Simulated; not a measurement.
Reactions of GaH₇OSi₂, SMILES `O[SiH2][GaH][SiH3]`.

Program: an electronic-structure code. Geometries: PBE0-D4/def2-TZVP. ΔE: electronic, gas phase. CCSD(T)/CBS is the MP2 limit (def2-TZVPP, def2-QZVPP) plus CCSD(T) − MP2 in def2-TZVPP, frozen cores. This one scheme is used for every species, atoms too. No spin–orbit coupling; open shells (•) take unrestricted orbitals. Spin–orbit coupling would lower the free atoms: a little for O, Si; clearly for Ga. Bonds to Ga, Ge are less sure, by a few kJ/mol each and by 10 to 20 or more in all where they break to atoms, as the def2 sets lack core-valence functions. Scalar relativity is left out up to krypton. Each species was taken in one conformer, which may not be the lowest.

Task: Order these by ΔE at CCSD(T)/CBS, lowest first. (An estimate is asked.)
A. `O[SiH2][GaH][SiH3]` + `[CH3][AlH][OH]` → `[CH3][AlH][O][SiH2]O` + `[SiH3][GaH2]`
B. `O[SiH2][GaH][SiH3]` + `C=C(N)O` → `O[SiH2][GaH][OH]` + `C=C(N)[SiH3]`
C. `O[SiH2][GaH][SiH3]` + `N[SiH3]` → `[SiH3][NH][GaH][SiH3]` + silanol
D. `O[SiH2][GaH][SiH3]` + NH₃ → `[NH2][GaH][SiH2]O` + SiH₄
E. `O[SiH2][GaH][SiH3]` → Ga• + 7 H• + O• + 2 Si•
F. `O[SiH2][GaH][SiH3]` + `BS` → `B[S][GaH][SiH3]` + silanol
G. `O[SiH2][GaH][SiH3]` + `N=C=C(O)F` → `N=C=C(F)[SiH3]` + `O[SiH2][GaH][OH]`
H. `O[SiH2][GaH][SiH3]` + `N[SiH2][GeH3]` → `O[SiH2][SiH2][GeH3]` + `[NH2][GaH][SiH3]`

Result: G (-35.2 kcal/mol), A (-29.7 kcal/mol), B (-24.2 kcal/mol), F (-20.7 kcal/mol), C (-15.5 kcal/mol), D (-9.6 kcal/mol), H (-3.8 kcal/mol), E (+768.0 kcal/mol).

Largest T1 diagnostic: 0.015, for `BS`.

Wall times of runs on species here (4 to 12 atoms): PBE0-D4/def2-TZVPP single point (20 runs), 0.45 to 7 s each on 2 to 4 threads; CCSD(T)/def2-TZVPP single point (20 runs), 1 s to 5.4 min each on 2 to 4 threads, plus one NVIDIA H100 GPU for 2 of the runs. They ran on various AMD EPYC and Arm Neoverse processors (where recorded). Some hosts and some GPUs were shared, and the program was a development build.
